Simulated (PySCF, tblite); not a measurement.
Isomers of C10H7ClO, one GFN2-xTB conformer each. Single-point energies are computed at PBE0/pcSseg-1 (PySCF, gas phase, no added dispersion term), electronic only.

Task: Rank them by PBE0/pcSseg-1 energy, lowest first (kcal/mol).
A. `[CH:1]#[C:2][c:3]1[cH:4][c:5]([C:6](=[O:7])[Cl:8])[cH:9][cH:10][c:11]1[CH3:12]` with C4–C5–C6–O7 180°
B. `[CH:1]#[C:2][c:3]1[cH:4][cH:5][c:6]([CH3:7])[c:8]([C:9](=[O:10])[Cl:11])[cH:12]1` with C6–C8–C9–O10 14°

Result: A (0.0), B (3.1).

GFN2-xTB itself gives, in the same order: 0.0, 1.4. Both levels put the same isomer lowest.

Task: Which frontier levels, dipoles and rotational constants go with these structures?

Result: 
| SMILES | HOMO (eV, PBE0/pcSseg-1) | LUMO (eV) | dipole (D) | A, B, C (MHz) |
| --- | --- | --- | --- | --- |
| C#Cc1cc(C(=O)Cl)ccc1C | -7.38 | -2.25 | 4.54 | 1473, 521.8, 386.2 |
| C#Cc1ccc(C)c(C(=O)Cl)c1 | -7.25 | -2.29 | 3.51 | 1149, 634.4, 412.5 |

Task: What happens when harmonic zero-point energies from GFN2-xTB frequencies are added?

Result: 
```csv
SMILES,ZPE (kcal/mol),electronic (kcal/mol),with ZPE (kcal/mol)
C#Cc1cc(C(=O)Cl)ccc1C,83.6,0.0,0.0
C#Cc1ccc(C)c(C(=O)Cl)c1,83.8,3.1,3.3
```

The zero-point energies span 0.2 kcal/mol. The order is unchanged.

Wall time of the runs with 19 atoms in the input: PBE0/pcSseg-1 NMR shielding in PySCF (2 runs), 64 to 80 s each. They ran on one thread of Arm Neoverse V1 or Arm Neoverse V2. The times give a sense of scale. The hosts were shared with other jobs.
